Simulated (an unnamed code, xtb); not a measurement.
C3H8OSeSi2: which of two isomers lies lower

Structure a is `[SiH3][Se]C1=CC[SiH2]O1`, a singlet and structure b is `[SiH3][Se][Si@@H]1C=CCO1`, a singlet. Both are isolated molecules in the gas phase, relaxed with B3LYP-D3(BJ)/def2-SVP; the shapes shown needn't be the lowest conformers.

a (Å):

| atom | x (Å) | y (Å) | z (Å) |
| --- | --- | --- | --- |
| C | -2.1403 | -0.1234 | 1.4610 |
| C | -2.8424 | -0.4038 | 0.3470 |
| C | -2.0395 | -0.4604 | -0.9411 |
| O | -0.7867 | 0.0852 | 1.3604 |
| Se | -2.8395 | 0.0249 | 3.2374 |
| Si | -0.8152 | 0.4693 | 4.2486 |
| Si | -0.3004 | -0.0779 | -0.2842 |
| H | -1.2036 | 0.6060 | 5.6821 |
| H | 0.1482 | -0.6529 | 4.1019 |
| H | -0.2133 | 1.7433 | 3.7759 |
| H | -3.9190 | -0.5793 | 0.3708 |
| H | -2.1012 | -1.4489 | -1.4295 |
| H | -2.3853 | 0.2806 | -1.6835 |
| H | 0.3060 | 1.1985 | -0.7462 |
| H | 0.6955 | -1.1761 | -0.3953 |

b (Å):

```xyz
15

C    -1.8557   -0.2621    0.7213
C    -1.7160   -1.5514    1.0745
C    -0.7884   -2.3904    0.2299
O    -0.2192   -1.5890   -0.7914
Se    1.0060    1.4510   -0.4830
Si    2.1608   -0.0029    0.8809
Si   -0.7574    0.0116   -0.7579
H     2.8475   -1.0629    0.0961
H     1.2384   -0.6317    1.8668
H     3.1739    0.8190    1.5987
H    -1.4195    0.4355   -2.0187
H    -2.4940    0.4339    1.2691
H    -2.2246   -2.0210    1.9248
H     0.0157   -2.8268    0.8529
H    -1.3360   -3.2387   -0.2238
```

Problem. Estimate which is lower in electronic energy at CCSD(T)/def2-SVP + ΔMP2/def2-TZVPP, and by roughly how much.

Solution. The CCSD(T)/def2-SVP + ΔMP2/def2-TZVPP calculation puts structure b lower, by 1.132 eV.

The same difference at several levels:

```
                             level               geometry  E(b) − E(a) (eV)  departure from the last row (eV)  job, with rough time for the two
                          GFN2-xTB               GFN2-xTB              −0.297                            +0.836                      optimisation
                         HF/STO-3G               GFN2-xTB              −0.607                            +0.525              single point, 0.76 s
                r2SCAN-D4/def2-SVP               GFN2-xTB              −1.098                            +0.035               single point, 6.2 s
             B3LYP-D3(BJ)/def2-SVP  B3LYP-D3(BJ)/def2-SVP              −1.061                            +0.071                optimisation, 86 s
                       HF/def2-SVP  B3LYP-D3(BJ)/def2-SVP              −1.243                            −0.110           part of the CCSD(T) run
                      MP2/def2-SVP  B3LYP-D3(BJ)/def2-SVP              −1.075                            +0.058           part of the CCSD(T) run
                  CCSD(T)/def2-SVP  B3LYP-D3(BJ)/def2-SVP              −1.074                            +0.058                      single point
CCSD(T)/def2-SVP + ΔMP2/def2-TZVPP  B3LYP-D3(BJ)/def2-SVP              −1.132                                               single point, 2.5 min
```

As drawn, b has 1 Se–Si, 1 C–H in place of 1 C–Se, 1 Si–H.

None of the levels shown reverses the order. The largest departure from CCSD(T)/def2-SVP + ΔMP2/def2-TZVPP is that of GFN2-xTB, 0.836 eV. The last row adds to CCSD(T) the change of the MP2 difference between the two basis sets, here −0.058 eV.

With thermal terms from frequencies at re-optimised GFN2-xTB minima (ideal gas, soft modes damped towards free rotors, one conformer each, 298.15 K, 1 atm): on the last row, ΔE + ΔZPE = −1.052, ΔH = −1.041, ΔG = −1.096 eV.

The correlated steps freeze 23 core orbitals; the filled d shell of Se is correlated, in a basis made for valence electrons. Mirror images aren't counted in ΔG. Programs: unnamed code, xtb 6.7.1; the last row on 4 threads of Arm Neoverse V1 on a shared host.

Wall time of the runs with 15 atoms in the input: unnamed code (10 runs), 0.36 to 59 s each. They ran on 4 threads of Arm Neoverse V1. The machines were shared, so the times are rough. The unnamed code was a development build.
